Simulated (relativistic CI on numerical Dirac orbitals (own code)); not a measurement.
## Electric-dipole transitions in Bh104+

Computed by Dirac-Coulomb-Breit CI, KLI orbitals optimised for each configuration, QED by a radiative potential, unscaled Slater integrals (own radial code, finite nucleus).

Configuration list (outside the closed core 1s2): 2s, 2p, 3s, 3p, 3d, 4s, 4p, 4d, 4f, 5s, 5p, 5d, 5f, 5g. Levels of other configurations are missing.

```
λ vac (nm)            Lower            Upper   A (s⁻¹)  log gf  S velocity/length
   0.03243   2p 2P°_1/2 [2]   4d 2D_3/2 [12]  3.20e+15   -0.70               0.99
   0.03773   2p 2P°_3/2 [3]   5d 2D_5/2 [21]  1.15e+15   -0.83               1.00
   0.04019    2s 2S_1/2 [1]   3p 2P°_3/2 [6]  1.50e+15   -0.84               0.99
   0.04062   2p 2P°_1/2 [2]    3d 2D_3/2 [7]  8.27e+15   -0.09               1.00
   0.04215   2p 2P°_3/2 [3]   4d 2D_5/2 [14]  2.52e+15   -0.40               1.00
   0.04407    2s 2S_1/2 [1]   3p 2P°_1/2 [5]  4.66e+15   -0.57               1.00
   0.05622   2p 2P°_3/2 [3]    3d 2D_5/2 [8]  7.65e+15    0.34               1.00
   0.05781   2p 2P°_3/2 [3]    3d 2D_3/2 [7]  1.26e+15   -0.60               1.00
   0.06649   2p 2P°_3/2 [3]    3s 2S_1/2 [4]  1.83e+15   -0.61               1.01
   0.10851   3p 2P°_3/2 [6]   5d 2D_5/2 [21]  4.24e+14   -0.35               1.00
   0.10857    3d 2D_3/2 [7]  5f 2F°_5/2 [20]  5.83e+14   -0.21               1.00
   0.11401    3d 2D_5/2 [8]  5f 2F°_7/2 [23]  5.54e+14   -0.06               1.00
   0.11883   3p 2P°_1/2 [5]   4d 2D_3/2 [12]  5.36e+14   -0.34               0.99
   0.13179    2s 2S_1/2 [1]   2p 2P°_3/2 [3]  5.25e+14   -0.26               1.02
   0.13213    3s 2S_1/2 [4]  4p 2P°_1/2 [10]  5.86e+14   -0.51               1.01
   0.15543   3p 2P°_3/2 [6]   4d 2D_5/2 [14]  8.35e+14    0.26               1.00
   0.15556    3d 2D_3/2 [7]  4f 2F°_5/2 [13]  1.68e+15    0.56               1.00
   0.16065   3p 2P°_3/2 [6]   4d 2D_3/2 [12]  1.56e+14   -0.62               1.00
   0.16566    3d 2D_5/2 [8]  4f 2F°_7/2 [15]  1.66e+15    0.74               1.00
   0.16837    3d 2D_5/2 [8]  4f 2F°_5/2 [13]  1.08e+14   -0.56               1.00
   0.18832    3d 2D_3/2 [7]  4p 2P°_1/2 [10]  1.82e+14   -0.71               1.01
   0.18898   3p 2P°_3/2 [6]    4s 2S_1/2 [9]  4.89e+14   -0.28               1.01
   0.26363  4p 2P°_1/2 [10]   5d 2D_3/2 [19]  7.81e+13   -0.49               0.97
   0.29767    4s 2S_1/2 [9]  5p 2P°_1/2 [17]  1.30e+14   -0.46               1.00
   0.33410  4p 2P°_3/2 [11]   5d 2D_5/2 [21]  1.69e+14    0.23               1.00
   0.33440   4d 2D_3/2 [12]  5f 2F°_5/2 [20]  2.99e+14    0.48               1.00
   0.34650  4p 2P°_3/2 [11]   5d 2D_3/2 [19]  3.35e+13   -0.62               1.00
   0.35311  4f 2F°_5/2 [13]   5g 2G_7/2 [22]  5.14e+14    0.89               1.00
   0.35315   4d 2D_5/2 [14]  5f 2F°_7/2 [23]  3.14e+14    0.67               1.00
   0.36179  4f 2F°_7/2 [15]   5g 2G_9/2 [24]  5.16e+14    1.01               1.00
   0.37407   4d 2D_5/2 [14]  5p 2P°_3/2 [18]  3.40e+13   -0.54               1.00
   0.41218   4d 2D_3/2 [12]  5p 2P°_1/2 [17]  8.60e+13   -0.36               1.01
   0.41370  4p 2P°_3/2 [11]   5s 2S_1/2 [16]  1.59e+14   -0.09               1.01
   0.44384    3s 2S_1/2 [4]   3p 2P°_3/2 [6]  8.60e+13    0.01               1.01
   0.45545   3p 2P°_1/2 [5]    3d 2D_3/2 [7]  5.63e+13   -0.15               1.00
    1.0743    4s 2S_1/2 [9]  4p 2P°_3/2 [11]  2.09e+13    0.16               1.01
    1.0993  4p 2P°_1/2 [10]   4d 2D_3/2 [12]  1.71e+13    0.09               1.01
    2.0240   3p 2P°_3/2 [6]    3d 2D_5/2 [8]  8.41e+11   -0.51               0.95
    2.1392   5s 2S_1/2 [16]  5p 2P°_3/2 [18]  6.74e+12    0.27               1.02
    2.1862  5p 2P°_1/2 [17]   5d 2D_3/2 [19]  5.96e+12    0.23               1.02
    4.7307  4p 2P°_3/2 [11]   4d 2D_5/2 [14]  2.83e+11   -0.24               0.97
    4.7966   4d 2D_3/2 [12]  4f 2F°_5/2 [13]  1.61e+11   -0.48               1.00
    9.2211  5p 2P°_3/2 [18]   5d 2D_5/2 [21]  1.05e+11   -0.10               0.99
    9.3543   5d 2D_3/2 [19]  5f 2F°_5/2 [20]  7.79e+10   -0.21               1.00
    20.029   5d 2D_5/2 [21]  5f 2F°_7/2 [23]  8.58e+09   -0.38               0.99
```

Terms are leading LS components. Brackets give the number of a level in order of energy, since labels repeat. The list gives strong lines, with weight on those to low levels. Levels whose partners in the same complex of configurations lie outside the list can be far off, and so can their lines. Rates are taken at the computed energies, electric ones in the length gauge. A velocity-to-length ratio far from 1 marks an uncertain rate.

At this charge energies of transitions that change n are usually good to better than 1 %, and those within a shell (Δn = 0) to a few per cent.

The run behind this took 0.69 s (wall time) on one thread (processor not recorded).
